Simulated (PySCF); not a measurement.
Job file and geometry (Å, from GFN2-xTB) of an NMR shielding run on 2-(methylthio)selenophene, C$_{5}$H$_{6}$SSe, PySCF 2.14.0, density-fitted response routines, GIAO PBE0/pcSseg-1 NMR shielding, non-relativistic, gas phase; density fitting, a coarse starting grid and PySCF grid level 2 are the driver's defaults:

```
$ OMP_NUM_THREADS=1 python probes_run.py task.json out

{"job": {"kind": "nmr", "xc": "PBE0", "basis": "pcSseg-1"}, "charge": 0, "multiplicity": 1}
C     -2.622969     0.450691    -0.472107
S     -1.711626    -1.059997    -0.053366
C     -0.078932    -0.433109     0.068067
C      1.009329    -1.196792     0.373360
C      2.232176    -0.489513     0.420196
C      2.142194     0.836759     0.155200
Se     0.401175     1.367908    -0.203208
H     -2.505385     1.177857     0.329742
H     -3.666182     0.169655    -0.575291
H     -2.246081     0.851502    -1.411655
H      0.932852    -2.253201     0.563474
H      3.166278    -0.974082     0.649662
H      2.942783     1.552808     0.138198
```

**Question.** What does the program print?

**Answer.** 
```
coarse grid: 54384 points
cycle   1  E = -2992.8570159379  dE =  1.269e-01  |g| = 7.741e-01  |ddm| = 3.827e+00
cycle   2  E = -2992.8004249242  dE =  5.659e-02  |g| = 7.461e-01  |ddm| = 1.023e+00
cycle   3  E = -2992.8867704365  dE = -8.635e-02  |g| = 2.626e-01  |ddm| = 9.481e-01
cycle   4  E = -2992.9063100203  dE = -1.954e-02  |g| = 6.142e-02  |ddm| = 3.553e-01
cycle   5  E = -2992.9070807104  dE = -7.707e-04  |g| = 2.118e-02  |ddm| = 7.168e-02
cycle   6  E = -2992.9071939335  dE = -1.132e-04  |g| = 7.056e-03  |ddm| = 2.801e-02
cycle   7  E = -2992.9072061661  dE = -1.223e-05  |g| = 2.273e-03  |ddm| = 8.428e-03
cycle   8  E = -2992.9072075113  dE = -1.345e-06  |g| = 5.306e-04  |ddm| = 2.402e-03
final grid: 113096 points
cycle   9  E = -2992.9071964585  dE =  8.405e-08  |g| = 8.309e-04  |ddm| = 1.991e-03
cycle  10  E = -2992.9071961176  dE =  3.408e-07  |g| = 1.395e-03  |ddm| = 2.140e-03
cycle  11  E = -2992.9071966403  dE = -5.226e-07  |g| = 1.319e-04  |ddm| = 1.352e-03
cycle  12  E = -2992.9071966446  dE = -4.349e-09  |g| = 2.043e-05  |ddm| = 1.315e-04
cycle  13  E = -2992.9071966447  dE = -1.128e-10  |g| = 5.228e-06  |ddm| = 2.609e-05
converged SCF energy = -2992.9071966447

GIAO shielding tensors (ppm)
atom      isotropic    diamagn.    paramagn.     s11        s22        s33       span
  0 C      162.837     252.456     -89.619    141.555    162.678    184.279     42.723
  1 S      463.043    1055.511    -592.468    243.134    435.849    710.146    467.012
  2 C       21.218     261.685    -240.467    -49.018     16.211     96.461    145.479
  3 C       60.900     249.643    -188.743    -18.643     57.908    143.436    162.080
  4 C       51.658     252.887    -201.229    -30.624     42.356    143.243    173.867
  5 C       51.416     257.420    -206.003    -37.071     50.018    141.302    178.373
  6 Se    1165.943    2997.785   -1831.842    767.916   1362.996   1366.916    599.000
  7 H       29.152      30.535      -1.383     24.580     27.839     35.037     10.457
  8 H       29.286      27.954       1.332     23.718     26.172     37.968     14.250
  9 H       29.160      30.548      -1.387     24.569     27.891     35.022     10.453
 10 H       24.751      31.141      -6.390     20.717     24.274     29.262      8.544
 11 H       24.529      29.293      -4.765     21.135     24.052     28.399      7.263
 12 H       24.389      30.686      -6.297     21.191     22.912     29.065      7.874
```

Relativistic effects, spin–orbit coupling among them, are left out; they matter for Se and for the light atoms bonded to it.

Size and cost of the density-fitted run: 180 basis functions, 26 s wall time on 1 thread of an Arm Neoverse V1, shared host; peak memory 0.88 GiB.
